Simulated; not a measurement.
C₄H₇O (SMILES [CH]1CCOC1), doublet, geometry from GFN2-xTB; HF/6-31G* in the program.

This input is right and runs as meant.

Input for the program:
Input:
```yaml
crystal:
  periodic: [false, false, false]
  atoms:
    - {symbol: C, position_ang: [0.39615140, -1.17435019, -0.08488802]}
    - {symbol: C, position_ang: [1.24097810, -0.03210821, 0.32662047]}
    - {symbol: C, position_ang: [0.19419249, 1.08466725, 0.46820673]}
    - {symbol: O, position_ang: [-0.88767801, 0.72850739, -0.37076340]}
    - {symbol: C, position_ang: [-0.95889722, -0.68402581, -0.41439081]}
    - {symbol: H, position_ang: [0.71474834, -2.19101429, -0.17726762]}
    - {symbol: H, position_ang: [1.78917659, -0.20931134, 1.25589251]}
    - {symbol: H, position_ang: [1.98423700, 0.21871540, -0.44345930]}
    - {symbol: H, position_ang: [0.54855254, 2.06541774, 0.14884975]}
    - {symbol: H, position_ang: [-0.14825554, 1.15023996, 1.51220609]}
    - {symbol: H, position_ang: [-1.30758986, -0.97637199, -1.41435287]}
    - {symbol: H, position_ang: [-1.71399345, -1.05083300, 0.31094843]}
basis:
  gaussian:
    orbitals: 6-31G*
hamiltonian:
  xc: hf
magnetization: {spin_polarized: true, initial_magnetization: 1}
```

It converges to -230.34778 Eh.

Edit:
```diff
   xc: hf
+total_charge: 1
 magnetization: {spin_polarized: true, initial_magnetization: 1}
```

### Question
What happens when this is run?

### Answer
The charge was typed as 1. The program stops before any SCF cycle: `Error: a molecule whose nuclei and cores have a total charge of 39 cannot have a net charge of 1 together with 1 unpaired electrons`.

Edit:
Input:
```diff
   atoms:
-    - {symbol: C, position_ang: [0.39615140, -1.17435019, -0.08488802]}
-    - {symbol: C, position_ang: [1.24097810, -0.03210821, 0.32662047]}
-    - {symbol: C, position_ang: [0.19419249, 1.08466725, 0.46820673]}
-    - {symbol: O, position_ang: [-0.88767801, 0.72850739, -0.37076340]}
-    - {symbol: C, position_ang: [-0.95889722, -0.68402581, -0.41439081]}
-    - {symbol: H, position_ang: [0.71474834, -2.19101429, -0.17726762]}
-    - {symbol: H, position_ang: [1.78917659, -0.20931134, 1.25589251]}
-    - {symbol: H, position_ang: [1.98423700, 0.21871540, -0.44345930]}
-    - {symbol: H, position_ang: [0.54855254, 2.06541774, 0.14884975]}
-    - {symbol: H, position_ang: [-0.14825554, 1.15023996, 1.51220609]}
-    - {symbol: H, position_ang: [-1.30758986, -0.97637199, -1.41435287]}
-    - {symbol: H, position_ang: [-1.71399345, -1.05083300, 0.31094843]}
+    - {symbol: C, position_ang: [0.74861765, -2.21920023, -0.16041511]}
+    - {symbol: C, position_ang: [2.34510874, -0.06067572, 0.61722323]}
+    - {symbol: C, position_ang: [0.36697062, 2.04972404, 0.88478249]}
+    - {symbol: O, position_ang: [-1.67746833, 1.37667945, -0.70064128]}
+    - {symbol: C, position_ang: [-1.81205313, -1.29262144, -0.78308514]}
+    - {symbol: H, position_ang: [1.35067861, -4.14041694, -0.33498725]}
+    - {symbol: H, position_ang: [3.38105374, -0.39554111, 2.37329289]}
+    - {symbol: H, position_ang: [3.74966450, 0.41331221, -0.83801662]}
+    - {symbol: H, position_ang: [1.03661407, 3.90307386, 0.28128526]}
+    - {symbol: H, position_ang: [-0.28016237, 2.17363850, 2.85765535]}
+    - {symbol: H, position_ang: [-2.47098672, -1.84507566, -2.67273957]}
+    - {symbol: H, position_ang: [-3.23897820, -1.98578657, 0.58760737]}
 basis:
```

### Question
What does the program do after this edit?

### Answer
Coordinates in bohr were typed under position_ang. The run ends without an error, but with the wrong result: -229.01929 Eh against -230.34778 Eh for the correct input (833.6 kcal/mol). Signs: <S^2> 8.05 in place of 0.76.

Edit:
Input:
```diff
   gaussian:
-    orbitals: 6-31G*
+    orbitals_basis: 6-31G*
 hamiltonian:
```

### Question
What does the program do after this edit?

### Answer
A key is misspelt. The program stops before any SCF cycle: `Error: YAML parse error: error: line 18 column 5: unknown field 'orbitals_basis', expected one of orbitals, fitting, final_grid, nuclear_model, ghost_atoms, point_charges, symmetry_tolerance_ang, pivot_positions_ang, initial_orbitals, maximum_overlap, occupati`.
